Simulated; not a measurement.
Computed with an electronic-structure code on PBE0-D4/def2-TZVP structures; ΔE is electronic, products minus reactants. CCSD(T)/CBS adds triple-zeta CCSD(T) − MP2 to the extrapolated MP2 energy (def2 sets, frozen cores). This one scheme is used for every species. DFT in def2-TZVPP. For Se outer-core shells are correlated without core-valence functions, which leaves a few kJ/mol of doubt a bond. Scalar relativity is left out up to krypton. One conformer a species, not always the lowest.

Consider the formal exchange of groups at the Si–H bond: `C[Se][SiH3]` + `C[Se]C(F)(F)F` → `C[Se][SiH2][Se]C` + `FC(F)F`.

`C[Se][SiH3]`:

```xyz
9

C    -1.010   -0.535   -1.125
Se   -1.209   -0.082    0.770
Si    0.948    0.519    1.122
H    -0.699    0.341   -1.692
H    -1.990   -0.861   -1.467
H    -0.293   -1.345   -1.246
H     1.045    0.922    2.546
H     1.337    1.655    0.244
H     1.871   -0.615    0.849
```

`C[Se]C(F)(F)F`:

Z-matrix (Å, degrees):
```
C
Se 1 1.941
H 1 1.088 2 110.2
H 1 1.088 2 110.2 3 -123.2
H 1 1.089 2 105.8 3 118.4
C 2 1.952 1 95.4 3 61.8
F 6 1.331 2 108.7 1 179.9
F 6 1.336 2 112.6 1 -60.4
F 6 1.336 2 112.6 1 60.3
```

`C[Se][SiH2][Se]C`:

Z-matrix (Å, degrees):
```
C
Se 1 1.959
H 1 1.088 2 110.1
H 1 1.088 2 110.5 3 122.4
H 1 1.089 2 106.4 3 -118.7
Si 2 2.273 1 97.5 3 -49.9
Se 6 2.259 2 109.6 1 153.0
H 6 1.490 2 106.5 1 30.8
H 6 1.485 2 113.6 1 -89.7
C 7 1.958 6 97.3 2 -61.7
H 10 1.088 7 109.7 6 51.7
H 10 1.088 7 106.4 6 170.6
H 10 1.088 7 110.0 6 -70.4
```

`FC(F)F`:

Cartesian coordinates in Å:
```
F -0.254 -0.050 -1.286
C -0.015 0.055 0.020
F -0.724 -0.876 0.655
F 1.278 -0.180 0.233
H -0.285 1.051 0.378
```

CCSD(T)/CBS gives -1.27 eV.

(1) Another level gave -1.27 eV. Which?
A. PBE0-D4/def2-TZVPP
B. ωB97X-V/def2-TZVPP
C. MP2/def2-TZVPP
D. B2PLYP/def2-TZVPP

Largest T1 diagnostic among the species: 0.012.

## Answers

(1) A. PBE0-D4 -1.27, ωB97X-V -1.15, B2PLYP -1.21, MP2/def2-TZVPP -1.33 eV.

The D4 term adds −0.06 eV with B3LYP and −0.04 eV with PBE0; it sums over pairs of atoms, weighted by their polarisabilities, and B3LYP, whose exchange is more repulsive, gets the larger term. From PBE to PBE0 (25 % exact exchange), in def2-TZVPP and without D4, ΔE moves by −0.08 eV.

B3LYP here is the variant with VWN-RPA as its local correlation; programs differ in this.

CCSD(T)/CBS has its own doubt, a few kJ/mol and more with outer-core shells, so smaller differences from it don't rank the levels.

Wall-clock times of runs on species here (5 to 13 atoms): PBE0-D4/def2-TZVPP single point (4 runs), 0.65 to 7 s each on 2 to 4 threads, plus one NVIDIA H100 GPU for one of the runs; wB97X-V/def2-TZVPP single point (4 runs), 1.8 to 18 s each on 2 to 4 threads, plus one NVIDIA H100 GPU for one of the runs; PBE0-D4/def2-TZVP relaxation (4 runs), 3.8 to 50 s each on 2 to 4 threads, plus one NVIDIA H100 GPU for one of the runs; CCSD(T)/def2-TZVPP single point (4 runs), 4.3 s to 5.6 min each on 2 to 4 threads, plus one NVIDIA H100 GPU for one of the runs; PBE0-D4/def2-TZVP vibrational analysis (3 runs), 11 s to 4 min each on 2 to 4 threads. They ran on AMD EPYC 7R13 or Arm Neoverse V2 (where recorded). Some hosts and some GPUs were shared, so the times are rough. The program was a development build.
